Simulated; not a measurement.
Results of a calculation; reference values are marked as such.
Initial-state core-level shifts of the astatine ion At+ when its valence configuration changes from [Hg] 6p4. Code: a radial shooting solver on a logarithmic mesh with Libxc functionals. Model: scalar-relativistic Kohn-Sham, LDA (Slater exchange, Perdew-Wang correlation), spin-polarised, spherical densities, point nucleus; open shells are filled with parallel spins first (spin-orbit coupling, left out, can overturn this in heavy ions). Shifts are changes of the shell-averaged eigenvalues in eV (positive: less bound).

\begin{tabular}{lrrrr}
valence & 1s & 2s & 4p & 5p \\ \hline
[Xe] 4f13.5 5d10 6s2 6p4.5 & -11.550 & -12.412 & -11.187 & -4.789 \\
[Xe] 4f12.5 5d10 6s2 6p5.5 & -35.173 & -37.832 & -33.865 & -14.412 \\
[Xe] 4f12 5d10 6s2 6p6 & -47.244 & -50.838 & -45.351 & -19.247 \\
[Xe] 4f14 5d10 6s1 6p5 & -1.804 & -1.778 & -1.793 & -1.722 \\
[Xe] 4f14 5d9 6s2 6p5 & -7.027 & -7.294 & -6.918 & -5.837 \\
[Xe] 4f13 5d10 6s2 6p5 & -23.275 & -25.023 & -22.476 & -9.592 \\
[Xe] 4f14 5d9.5 6s1.5 6p5 & -4.400 & -4.518 & -4.343 & -3.777 \\
[Xe] 4f13 5d9 6s2 6p6 & -30.490 & -32.535 & -29.533 & -15.445 \\
[Xe] 4f14 5d8 6s2 6p6 & -14.108 & -14.665 & -13.862 & -11.588 \\
\end{tabular}

Run times: 10 timed runs behind this took 0.31 to 0.33 s of wall time each (median 0.32 s), on one thread (processor not recorded).
